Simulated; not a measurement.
Br3+, 32 electrons, occupied as [Ar] 3d10 4s2 4p2. Method: Dirac Kohn-Sham, PBEsol, spin-unpolarised, spherical densities, finite nucleus; open shells are shared between the two j in proportion to 2j + 1; Fermi nuclear charge, rms radius 4.1629 fm; computed with a radial shooting solver on a logarithmic mesh with Libxc functionals.

Normalised radial functions P(r) = r R(r) (large component), r in bohr:

r	3p3/2	3d3/2	4p1/2
0.003613	0.0062	0.0000	0.0031
0.00539	0.0132	0.0001	0.0059
0.007978	0.0276	0.0004	0.0114
0.01181	0.0561	0.0011	0.0218
0.01761	0.1120	0.0034	0.0417
0.02607	0.2102	0.0099	0.0758
0.03889	0.3708	0.0280	0.1300
0.05755	0.5785	0.0733	0.1978
0.08517	0.7554	0.1772	0.2504
0.1271	0.7061	0.3887	0.2195
0.188	0.2096	0.7201	0.0352
0.2783	-0.6703	1.0942	-0.2580
0.4151	-1.3732	1.2993	-0.4107
0.6144	-1.2923	1.1406	-0.1505
0.9166	-0.6619	0.7026	0.4246
1.356	-0.1758	0.2859	0.8268
2.007	-0.0195	0.0652	0.7205
2.995	-0.0006	0.0059	0.3017
4.432	0.0000	0.0002	0.0533

3p3/2: eigenvalue -209.42 eV, 1 radial node at r = 0.209 bohr, <r> = 0.567 bohr, 90 % of the charge inside 0.866 bohr. 3d3/2: eigenvalue -105.68 eV, 0 radial nodes, <r> = 0.585 bohr, 90 % of the charge inside 0.963 bohr. 4p1/2: eigenvalue -40.415 eV, 2 radial nodes at r = 0.198, 0.689 bohr, <r> = 1.74 bohr, 90 % of the charge inside 2.58 bohr.

Timing: the run behind this took 0.13 s (wall time) on one thread of Arm Neoverse N1. The host was shared, so the time is rough.
